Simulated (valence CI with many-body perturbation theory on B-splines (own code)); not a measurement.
Og CIV in brief

Computed by configuration interaction combined with many-body perturbation theory (CI+MBPT): five valence electrons over a frozen Dirac-Fock core [Ne], radial functions for each j: 9 s, 9 p, 8 d, 6 f, 3 g, 1 h, with the one-electron correlation potential Σ1 (screened to all orders), the two-electron term Σ2, the three-electron term Σ3, Breit, model QED; selected single and double excitations, second order for the rest (own B-spline code, finite nucleus).

No measured spectrum was set against this ion. As an estimate, large intervals hold to a few tenths of a per cent, small ones and those within an open d or f shell to about a per cent. Among the levels kept, up to 630 cm⁻¹ of a level comes from second order outside the variational space, and about a tenth of that is noise between levels of different J, which matters for small intervals. The start configuration was taken from a lighter ion of the sequence.

Levels are named by their leading jj configuration (3d3/2^4 stands for four electrons in 3d with j = 3/2), which in mixed levels can hold well under half, so a name can repeat and another be missing.

Rates and lifetimes use the calculated energies. Strong lines usually hold to 10 to 20 %, long lifetimes can be off by a factor of two.

**Question.** What is the ground level?

**Answer.** (3s^2 3p1/2^2 3p3/2) J=3/2, composition 50 % 3s2.3p3 2P° + 28 % 3s2.3p3 2D° + 23 % 3s2.3p3 4S°, g = 1.298.

**Question.** Where does the other parity begin?

**Answer.** At (3s^2 3p1/2^2 3d3/2) J=3/2, 425.0 eV.

**Question.** How well does LS coupling describe the low levels?

**Answer.** Among the lowest 20 levels the leading LS term, summed over configurations, holds 51 % on average. For single configurations the figures are 49 % in LS and 94 % in jj coupling. Terms mix most in the J = 5/2 level at 4799.4 eV, where the leading one holds 29 %.

**Question.** Name the longest-lived excited levels whose lifetime is computed, and their main decay.

**Answer.** (3s^2 3p1/2^2 3d3/2) J=3/2 at 425.0 eV lives 26.8 ps, mostly by E1 to (3s^2 3p1/2^2 3p3/2) J=3/2; (3s^2 3p1/2 3p3/2 3d5/2) J=9/2 at 5167.0 eV lives 16.4 ps, mostly by E2 to (3s^2 3p1/2^2 3d5/2) J=5/2; (3s^2 3p1/2 3p3/2 3d3/2) J=7/2 at 4474.8 eV lives 13.4 ps, mostly by E2 to (3s^2 3p1/2^2 3d3/2) J=3/2.

**Question.** Among levels below 5820.0 eV, which E1 lines absorb most strongly from the ground level?

**Answer.** to (3s^2 3p1/2 3p3/2 3d3/2) J=3/2 at 0.2712 nm, f = 0.839; to (3s^2 3p1/2 3p3/2 3d3/2) J=5/2 at 0.2729 nm, f = 0.607; to (3s^2 3p1/2 3p3/2 3d3/2) J=1/2 at 0.2715 nm, f = 0.285.

The run behind this took 2.7 min of wall time on one thread of Intel Xeon Platinum 8488C (Sapphire Rapids). The host was shared, so the time is rough.
